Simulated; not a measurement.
Valence configurations of Pa3+ (all share [Rn]). All-electron calculation, Dirac Kohn-Sham, BLYP, spin-unpolarised, spherical densities, finite nucleus; open shells fill j = l - 1/2 first; Fermi nuclear charge, rms radius 5.6995 fm. Program: a radial shooting solver on a logarithmic mesh with Libxc functionals. Energies are relative to 5f2; eigenvalues in eV.

valence      E (eV)  e(5f5/2)  e(7p1/2)  e(7s1/2)
5f2           0.000   -24.199         -         -
5f1.5 7s0.5   1.724   -26.715         -   -22.413
5f1.5 7p0.5   3.964   -27.111   -18.171         -
5f1 7s1       4.327   -29.372         -   -23.242
5f1 7p1       8.972   -30.158   -19.040         -
7s2          12.430         -         -   -24.876
7p2          22.426         -   -20.691         -

NIST lists [Rn] 5f2 as the ground configuration; this level of theory agrees among the configurations tried. The energies are those of spherical spin-averaged densities, not of single terms.

Run times: 7 timed runs behind this took 0.17 to 0.19 s of wall time each (median 0.18 s), on one thread (processor not recorded).
